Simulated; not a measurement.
Ra+, 87 electrons, occupied as [Hg] 6p5.75 7s1.25 (fractional occupations, a model configuration).

All-electron calculation, Dirac Kohn-Sham, XLYP, spin-unpolarised, spherical densities, finite nucleus; open shells are shared between the two j in proportion to 2j + 1; Fermi nuclear charge, rms radius 5.7211 fm. Program: a radial shooting solver on a logarithmic mesh with Libxc functionals.

Energy parts (hartree):
part                       energy
total                 -25040.8429
kinetic                29964.0881
electron-nucleus      -63989.6862
Hartree                 9428.5579
exchange-correlation    -443.8027

Orbitals (lengths in bohr, moments of r in powers of bohr; <r^-3> diverges for s and p1/2; r(max) is where P^2 peaks; r(90%) holds 90 % of the orbital's charge):
| orbital | occ. | eigenvalue (hartree) | <1/r> | r(90%) | <r^-3> | r(max) |
|---|---|---|---|---|---|---|
| 1s1/2 | 2 | -3819.048 | 113.4 | 0.0269 | - | 0.008784 |
| 2s1/2 | 2 | -701.3979 | 28.42 | 0.0953 | - | 0.05190 |
| 2p1/2 | 2 | -675.8827 | 28.39 | 0.0829 | - | 0.03743 |
| 2p3/2 | 4 | -562.8403 | 21.65 | 0.0957 | 30090 | 0.04585 |
| 3s1/2 | 2 | -174.1264 | 10.38 | 0.232 | - | 0.1462 |
| 3p1/2 | 2 | -162.4252 | 10.30 | 0.224 | - | 0.1356 |
| 3p3/2 | 4 | -136.6953 | 8.524 | 0.248 | 7321 | 0.1525 |
| 3d3/2 | 4 | -117.6623 | 8.426 | 0.223 | 1296 | 0.1177 |
| 3d5/2 | 6 | -112.3258 | 8.052 | 0.229 | 1022 | 0.1222 |
| 4s1/2 | 2 | -42.87891 | 4.439 | 0.493 | - | 0.3265 |
| 4p1/2 | 2 | -37.66032 | 4.331 | 0.497 | - | 0.3229 |
| 4p3/2 | 4 | -31.10966 | 3.719 | 0.548 | 1879 | 0.3561 |
| 4d3/2 | 4 | -22.65758 | 3.533 | 0.561 | 308.3 | 0.3450 |
| 4d5/2 | 6 | -21.44070 | 3.402 | 0.577 | 237.0 | 0.3547 |
| 4f5/2 | 6 | -10.37673 | 3.112 | 0.602 | 56.30 | 0.3059 |
| 4f7/2 | 8 | -10.07420 | 3.062 | 0.610 | 52.98 | 0.3102 |
| 5s1/2 | 2 | -9.10042 | 1.927 | 1.04 | - | 0.6898 |
| 5p1/2 | 2 | -7.15607 | 1.814 | 1.10 | - | 0.7140 |
| 5p3/2 | 4 | -5.71742 | 1.590 | 1.21 | 410.0 | 0.7867 |
| 5d3/2 | 4 | -2.88947 | 1.352 | 1.44 | 52.73 | 0.8678 |
| 5d5/2 | 6 | -2.68530 | 1.304 | 1.48 | 39.90 | 0.8931 |
| 6s1/2 | 2 | -1.51044 | 0.7877 | 2.38 | - | 1.518 |
| 6p1/2 | 1.91667 | -0.99230 | 0.6853 | 2.75 | - | 1.682 |
| 6p3/2 | 3.83333 | -0.78032 | 0.5963 | 3.12 | 58.31 | 1.887 |
| 7s1/2 | 1.25 | -0.29424 | 0.2962 | 6.10 | - | 3.784 |

The highest occupied level is 7s1/2 at -8.007 eV. Summed over all electrons, <r^2> = 82.24 bohr^2, which gives a Langevin (diamagnetic) susceptibility term of -65.1 x 10^-6 cm^3/mol. The density falls to 0.001 e/bohr^3 at r = 4.93 bohr. The electron density at the nucleus is 4.437e+06 e/bohr^3.

The calculation behind this took 0.2 s (wall time) on one thread (processor not recorded).
